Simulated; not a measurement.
The structure below was handed to an optimiser as a first guess. AgF, multiplicity 1.

```xyz
2

Ag    -0.5241    -0.4456    -0.6873
F      0.5241     0.4456     0.6873
```
Charge 0, spin multiplicity 1.

### Question
Does this structure survive relaxation with PBE0/def2-TZVP with def2 ECPs, unrestricted, and what comes out?

### Answer
After 3 energy evaluations the energy has fallen by 0.014 eV and the intended bonds are there. The end point (C∞v): minimum.

Final geometry:
Distances (Å): Ag1–F2 1.986.

No other multiplicity that converged ends lower. At the end point <S²> = 0.00. Spin–orbit coupling is left out, which matters for heavy atoms. Bonds are judged by distance (1.2 times the sum of covalent radii, 1.32 for bridging hydrogen, 1.5 where pieces are held stiffly; atoms across a flat four-ring of two O, N, S or halogen bridges, and doubly bridged s-block atoms, are not joined).
